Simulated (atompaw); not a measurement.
## What one change does to a pseudopotential (Ra, PAW (atompaw))

* Element: radium
* Generator: atompaw 4.2.0.5
* Type: PAW
* Functional: PBEsol
* Relativity: scalar-relativistic
* Frozen core: [Rn]
* Valence charge: 2
* Reference configuration: 6d0 7s2 7p0
* Partial waves: 7s (bound): rc 3.00 bohr; 7s channel at 0.75 Ry: rc 3.00 bohr; 7p (bound, empty): rc 3.00 bohr; 7p channel at 4.45 Ry: rc 3.00 bohr; 6d (bound, empty): rc 3.00 bohr; 6d channel at 2.25 Ry: rc 3.00 bohr
* Local potential: vpsmatchnc scheme with l = 3 at 0 Ry, radius 2.40 bohr
* Core correction: smooth core density matched at 2.45 bohr
* Augmentation charge: besselshape compensation charge, radius 2.85 bohr; PAW radius 3.00 bohr; waves and projectors: custom polynom vanderbiltortho

All-electron outer shells of the reference configuration (PBEsol, scalar-relativistic, ld1.x):

```json
{"shell": "6s", "level (eV)": "-35.03", "outermost node (bohr)": "0.86", "outermost maximum (bohr)": "1.51"}
{"shell": "6p", "level (eV)": "-16.60", "outermost node (bohr)": "0.98", "outermost maximum (bohr)": "1.84"}
{"shell": "7s", "level (eV)": "-3.31", "outermost node (bohr)": "2.00", "outermost maximum (bohr)": "4.10"}
{"shell": "6d", "level (eV)": "-1.33", "outermost node (bohr)": "1.22", "outermost maximum (bohr)": "3.03"}
{"shell": "7p", "level (eV)": "-0.99", "outermost node (bohr)": "2.56", "outermost maximum (bohr)": "5.67"}
```

Change: local potential vpsmatchnc scheme with l = 3 at 0 Ry, radius 2.28 bohr.

Cutoffs: the cutoffs (Ry, on a coarse ladder) from which the occupation-weighted sum of valence levels, in a spherical-Bessel basis at the reference potential, stays within 10 and 1 mRy of its value at 400 Ry; they do not see the model core or the augmentation charge, which bear on the density cutoff.

What does the change do?

Both files are so soft that the ladder of cutoffs tells neither apart; both files keep a bound ghost (p, s); the range in which the p phases agree widens (upper end 0.6 → at the end of the scan).

| quantity | base | changed |
| --- | --- | --- |
| cutoff, loose | 6 Ry | 6 Ry |
| cutoff, tight | 6 Ry | 6 Ry |
| bound ghosts | s, p | s, p |
| s: phases at 3.02 bohr within 0.05 rad from the reference energy up to (Ry; the scan ends near 5) | 4.9 | 4.8 |
| p: phases at 3.02 bohr within 0.05 rad from the reference energy up to (Ry; the scan ends near 5) | 0.6 | to the end of the scan |
| d: phases at 3.02 bohr within 0.05 rad from the reference energy up to (Ry; the scan ends near 5) | 3.3 | 3.1 |
| lowest overlap eigenvalue by channel | s 0.35, p 0.57, d 0.98 | s 0.35, p 0.57, d 0.98 |

 A true bound ghost makes a file unfit for plane-wave use even where its test errors are small: the radial tests pick states by their node count and pass the ghost by. The cutoffs see the waves, projectors and local potential, not the compensation charge or the core.

Of two timed runs behind this, the shorter took 8.9 s of wall time and the longer 9 s, on one thread (processor not recorded).
